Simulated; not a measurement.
Reactions of FGeH$_{6}$NSi (`[NH2][GeH2][SiH2]F`).

Program: an electronic-structure code. Geometries: PBE0-D4/def2-TZVP. ΔE: electronic, gas phase. CBS: MP2 limit from def2 TZ/QZ plus the TZ coupled-cluster correction, frozen cores. This one scheme is used for every species. For Ge outer-core shells are correlated without core-valence functions, which leaves a few kJ/mol of doubt a bond. Scalar relativity is left out up to krypton. One conformer a species, not always the lowest.

Question: Order these by ΔE at CCSD(T)/CBS, lowest first. (Estimate.)
A. `[NH2][GeH2][SiH2]F` + `[CH3][GeH]([OH])[F]` → `[NH2][GeH2][SiH2]O` + `[CH3][GeH]([F])[F]`
B. `[NH2][GeH2][SiH2]F` + `OBF` → `[NH2][GeH2][O]BF` + `F[SiH3]`
C. `[NH2][GeH2][SiH2]F` + `C=C(Cl)O[SiH3]` → `[NH2][GeH2][SiH2]Cl` + `C=C(F)O[SiH3]`
D. `[NH2][GeH2][SiH2]F` + HCl → `[NH2][GeH2][Cl]` + `F[SiH3]`
E. `[NH2][GeH2][SiH2]F` + H–F → `F[SiH2]F` + `[NH2][GeH3]`
F. `[NH2][GeH2][SiH2]F` + `C[SiH](N)CN` → `C[SiH](N)[GeH2][NH2]` + `NC[SiH2]F`
G. `[NH2][GeH2][SiH2]F` + `N[SiH2]N` → `N[SiH2][NH][GeH2][NH2]` + `F[SiH3]`
H. `[NH2][GeH2][SiH2]F` + `B[SiH2]O` → `B[SiH2]O[SiH2]F` + `[NH2][GeH3]`

Answer: E (-35.2 kcal/mol), H (-31.3 kcal/mol), D (-20.7 kcal/mol), B (-11.0 kcal/mol), G (-6.2 kcal/mol), F (-2.2 kcal/mol), A (+1.2 kcal/mol), C (+7.3 kcal/mol).

Largest T1 diagnostic: 0.013, for `OBF`.

Wall-clock times of runs on species here (2 to 15 atoms): PBE0-D4/def2-TZVP relaxation (22 runs), 0.65 to 80 s each on 2 to 4 threads, plus one NVIDIA H100 GPU for 2 of the runs; PBE0-D4/def2-TZVP vibrational analysis (13 runs), 1.2 s to 2.5 min each on 2 to 4 threads. They ran on various AMD EPYC and Arm Neoverse processors (where recorded). Some hosts and some GPUs were shared with other jobs. The program was a development build.
